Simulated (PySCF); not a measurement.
Two species compared at the same levels of theory.

First species: C₆H₁₃Cl.
Structure used (GFN2-xTB), in Å, numbered top down from 1:
```xyz
20
C6H13Cl angstrom
C      1.5691    1.1517   -0.6449
C      0.7634    0.3206    0.3532
C      1.3066   -1.1065    0.3975
C     -0.7521    0.3939    0.0615
C     -1.5797   -0.0620    1.2624
C     -1.1339   -0.4054   -1.1795
Cl    -2.8102   -0.0433   -1.6785
H      2.6175    1.1665   -0.3555
H      1.2089    2.1776   -0.6740
H      1.5047    0.7348   -1.6471
H      0.9062    0.7662    1.3444
H      1.2816   -1.5641   -0.5884
H      0.7359   -1.7247    1.0847
H      2.3402   -1.0947    0.7363
H     -0.9923    1.4457   -0.1320
H     -2.6391    0.0647    1.0550
H     -1.3298    0.5277    2.1407
H     -1.4010   -1.1106    1.4864
H     -1.0946   -1.4777   -0.9934
H     -0.5064   -0.1497   -2.0319
```

Second species: C₃H₄ClF₃O.
SMILES: `FC(F)(F)OCCCl`

Levels: PBE0/def2-SVPD for dipole moment, HOMO energy, LUMO energy, HOMO–LUMO gap, static isotropic polarisability and electronic spatial extent ⟨r²⟩ about the centre of nuclear charge; TDDFT PBE0/def2-SVPD for lowest singlet excitation; TDA PBE0/def2-SVPD for lowest triplet excitation (Tamm–Dancoff); GFN2-xTB for rotational constant A and rotational constant C. Geometries: GFN2-xTB. Each species is one conformer at its optimised geometry, gas phase, non-relativistic unless stated; the electronic structure was computed with PySCF and density fitting.

The conformers computed, where there is a choice (atom-mapped SMILES and torsion angles):
- `[CH3:1][CH:2]([CH3:3])[C@H:4]([CH3:5])[CH2:6][Cl:7]`: C1–C2–C4–C5 -163°, C2–C4–C6–Cl7 -169°
- `[F:1][C:2]([F:3])([F:4])[O:5][CH2:6][CH2:7][Cl:8]`: F1–C2–O5–C6 59°, C2–O5–C6–C7 -178°, O5–C6–C7–Cl8 71°

| property | column X | column Y |
| --- | --- | --- |
| dipole moment | 3.10 D | 2.31 D |
| HOMO energy | -8.90 eV | -8.24 eV |
| LUMO energy | 0.14 eV | 0.42 eV |
| HOMO–LUMO gap | 9.04 eV | 8.66 eV |
| lowest singlet excitation | 7.38 eV | 7.28 eV |
| lowest triplet excitation (Tamm–Dancoff) | 6.64 eV | 6.65 eV |
| static isotropic polarisability | 58.5 au | 87.2 au |
| electronic spatial extent ⟨r²⟩ about the centre of nuclear charge | 1402 bohr² | 1227 bohr² |
| rotational constant A | 3.689 GHz | 3.377 GHz |
| rotational constant C | 0.753 GHz | 1.035 GHz |

(1) Which column belongs to which species?

(2) How does each property change from the first species to the second?

Results:

(1) Column X is the second species and column Y the first. The first has 20 atoms and 66 electrons, the second 12 and 74.

(2) dipole moment +0.79 D; HOMO energy -0.66 eV; LUMO energy -0.28 eV; HOMO–LUMO gap +0.38 eV; lowest singlet excitation +0.10 eV; lowest triplet excitation (Tamm–Dancoff) -0.01 eV; static isotropic polarisability -28.7 au; electronic spatial extent ⟨r²⟩ about the centre of nuclear charge +175 bohr²; rotational constant A +0.312 GHz; rotational constant C -0.282 GHz.

On the first: The principal polarisabilities are 78.1, 83.2 and 100.3 au; their mean is the isotropic value. The dipole matches unit charges of opposite sign 0.48 Å apart (1 e·Å = 4.8032 D).

On the second: In atomic units the dipole is 1.22 e·bohr (1 au = 2.5417 D). The vertical singlet–triplet gap S1 − T1 is 0.74 eV (TDDFT singlet less Tamm–Dancoff triplet; S1: HOMO→LUMO, weight 0.85; T1: HOMO→LUMO, weight 0.80).

Timing: of two timed runs behind this (TDDFT PBE0/def2-SVPD; inputs of 12 to 20 atoms), the shorter took 17 s of wall time and the longer 61 s, on one thread of AMD EPYC 9R45 or Arm Neoverse V1. The hosts were shared with other jobs, which can slow a run.
